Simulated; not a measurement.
Saddle point of CH$_{7}$GeNO, singlet (CH₇GeNO ([CH3][NH][GeH2][OH]) → CH₅GeN ([CH3][N][GeH2]) + H₂O; bonds formed: O2–H5; bonds broken: Ge1–O2, N3–H5), PBE0-D4/def2-TZVP structure:

```csv
atom,x (Å),y (Å),z (Å)
Ge1,0.0455,1.1242,0.5208
O2,1.9713,0.3861,0.2698
N3,-0.2788,-0.1410,-0.6355
C4,-1.2497,-1.1913,-0.4377
H5,1.3618,-0.1928,-0.3623
H6,-0.2602,1.0581,2.0360
H7,0.3874,2.5584,0.0742
H8,2.5894,0.9168,-0.2480
H9,-2.2229,-0.9495,-0.8860
H10,-0.9017,-2.0997,-0.9427
H11,-1.4420,-1.4692,0.6112
```

Energies are electronic, without zero-point energy. Barriers and step energies count from the start structure reached by relaxing down the imaginary mode; all methods use the PBE0-D4 structures, on which another method's saddle can fall below an end. Basis: def2-TZVPP, with def2-QZVPP for the basis limit; cores frozen in the correlated methods. Filled d shells of the heavier atoms are correlated. The def2 sets are not built for correlating such inner shells, so the correlated values are less sure here. B3LYP uses VWN-RPA correlation. Extrapolation: Hartree–Fock as exp(−7.88 √X), correlation as X^−2.97.

```tsv
method	barrier (kcal/mol)	step energy (kcal/mol)
SPW92	48.82	51.11
PBE-D4	50.83	48.27
BLYP-D4	51.81	46.88
r2SCAN-D4	55.89	53.52
B97M-V	?	53.62
PBE0-D4	57.07	54.86
B3LYP-D4	56.90	52.64
r2SCAN0-D4	59.92	57.88
BHLYP-D4	63.72	59.82
CAM-B3LYP-D4	?	56.95
wB97X-V	60.97	58.41
wB97M-V	58.82	55.92
B2PLYP	57.69	53.52
PBE-QIDH	60.22	58.05
RPA on PBE	?	53.73
HF	73.21	66.98
MP2	58.00	54.66
CCSD	62.10	58.05
CCSD(T)	59.07	55.21
```

Fill in the withheld barriers. (To be estimated.)

The calculation gives: CAM-B3LYP-D4 59.82; RPA on PBE 57.93; B97M-V 57.90 kcal/mol. Each is the energy of the saddle less that of the start structure, by the same method.

For comparison, the barrier by CCSD(T) at an estimated basis limit (MP2 extrapolated from triple and quadruple zeta, plus CCSD(T) − MP2 in triple zeta) is 58.40 kcal/mol.

The T1 diagnostic stays at or below 0.017.

Labels in which every atom is bracketed show which atoms are joined, not bond orders.

For scale, one of the runs: CCSD(T)/def2-TZVPP, 239 basis functions, launched by `dft run in.yaml --threads 8 --pin off --events-out ev --progress --plain --max-ram 19148MiB`. Hardware: 8 CPU threads of an Arm Neoverse V1, shared host. Wall time 120 s; peak host memory 4.8 GiB.
